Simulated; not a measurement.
A set of 12 reactions (redistribution), with CCSD(T)/CBS values in kJ/mol:

```tsv
reaction	ΔE
`[F][Zn][O][SiH3]` + `C[N](C)[Sc]([NH2])[NH2]` → `C[N](C)[Zn][O][SiH3]` + `[NH2][Sc]([NH2])[F]`	-66.1
`CC[SiH2][SbH2]` + `OB(O)Cl` → `Cl[SiH2][SbH2]` + `CCB(O)O`	-16.7
`[CH3][GeH]([CH3])[CH3]` + `O[Si](F)(Cl)Cl` → `[CH3][GeH]([CH3])[Cl]` + `C[Si](O)(F)Cl`	-22.3
`CB([SiH3])Cl` + `[OH][Al-]1([OH])[O]C(C(F)(F)F)=CC(C(F)(F)F)=[O+]1` → `C[B-]1(Cl)OC(C(F)(F)F)=CC(C(F)(F)F)=[O+]1` + `[OH][Al]([OH])[SiH3]`	77.4
`C=C=C[SiH](C)F` + `O[SiH2][O][GeH3]` → `C[SiH](F)O[SiH2]O` + `C=C=[CH][GeH3]`	-76.4
`O[SiH](F)[TeH]` + `C=C(F)BCl` → `ClB[TeH]` + `C=C(F)[SiH](O)F`	21.8
`O[SiH2]O[SiH]1C=C1` + `F[SiH2]Cl` → `Cl[SiH]1C=C1` + `O[SiH2]O[SiH2]F`	-11.7
`C[SiH](O)O` + `[OH][GeH2][GeH2][OH]` → `C[SiH](O)[GeH2][OH]` + `[OH][GeH2][OH]`	92.7
`[NH2][Hf]([OH])([F])[Cl]` + `NB(Br)Br` → `[OH][Hf]([F])([Cl])[Br]` + `NB(N)Br`	-113.4
`O=C[NH][GeH3]` + `[F][GeH2][O][SiH3]` → `[F][GeH2][O][GeH3]` + `O=CN[SiH3]`	31.2
`[CH3][Y]([NH2])[F]` + `COBCl` → `C[O][Y]([CH3])[F]` + `NBCl`	-70.1
`O[SiH](F)[TeH]` + `F[SiH2]OP` → `O[SiH](F)O[SiH2]F` + `P[TeH]`	-128.8
```

Program: an electronic-structure code. Geometries: PBE0-D4/def2-TZVP. ΔE: electronic, gas phase. CCSD(T)/CBS is the MP2 limit (def2-TZVPP, def2-QZVPP) plus CCSD(T) − MP2 in def2-TZVPP, frozen cores. This one scheme is used for every species. Functionals use def2-TZVPP. B3LYP here is the variant with VWN-RPA as its local correlation; programs differ in this. Elements past krypton have def2 core potentials. For Br, Ge, Hf, Sb, Sc, Te, Y outer-core shells are correlated without core-valence functions, which leaves a few kJ/mol of doubt a bond. Scalar relativity is left out up to krypton. Each species was taken in one conformer, which may not be the lowest.

**Question.** Give the mean, mean absolute and largest difference (level minus CCSD(T)/CBS, kJ/mol) for: r2SCAN-D4, PBE0-D4, ωB97X-V, B2PLYP, PBE, r2SCAN, PBE0, B3LYP, MP2/def2-TZVPP, CCSD(T)/def2-TZVPP, HF/def2-QZVPP, MP2/def2-QZVPP, HF/CBS(def2), MP2/CBS(def2). (An estimate is asked.)

**Answer.** The calculation gave: 
```tsv
level	mean	mean absolute	largest
r2SCAN-D4	-0.9	3.6	-14.0
PBE0-D4	-1.3	4.4	-13.1
ωB97X-V	-1.1	4.3	-15.2
B2PLYP	-1.1	3.3	-13.7
PBE	-1.1	6.0	-15.9
r2SCAN	-0.9	3.7	-14.8
PBE0	-1.6	4.3	-15.1
B3LYP	-0.8	5.0	-15.0
MP2/def2-TZVPP	-1.2	2.9	-12.4
CCSD(T)/def2-TZVPP	-0.9	2.2	-9.1
HF/def2-QZVPP	0.1	8.9	34.6
MP2/def2-QZVPP	-0.5	1.7	-5.5
HF/CBS(def2)	0.2	8.9	35.0
MP2/CBS(def2)	-0.3	1.5	-3.3
```

The largest T1 diagnostic in the set is 0.017, for `[F][Zn][O][SiH3]` (customary mark 0.02).

CCSD(T)/CBS is a level of theory with its own doubt, and the functionals carry their triple-zeta basis error, so these figures describe this set and don't rank the functionals.

Wall times of runs on species here (5 to 20 atoms): PBE0-D4/def2-TZVPP single point (47 runs), 0.8 to 18 s each on 2 to 11 threads, plus one NVIDIA H100 GPU for 6 of the runs; wB97X-V/def2-TZVPP single point (47 runs), 2.1 to 28 s each on 2 to 11 threads, plus one NVIDIA H100 GPU for 6 of the runs; PBE0-D4/def2-TZVP relaxation (47 runs), 9 s to 4.2 min each on 2 to 11 threads, plus one NVIDIA H100 GPU for 6 of the runs; PBE0-D4/def2-TZVP vibrational analysis (38 runs), 21 s to 7.9 min each on 2 to 4 threads, plus one NVIDIA H100 GPU for 2 of the runs. They ran on various AMD EPYC, Arm Neoverse and Intel Xeon processors (where recorded). Some hosts and some GPUs were shared, and the program was a development build.
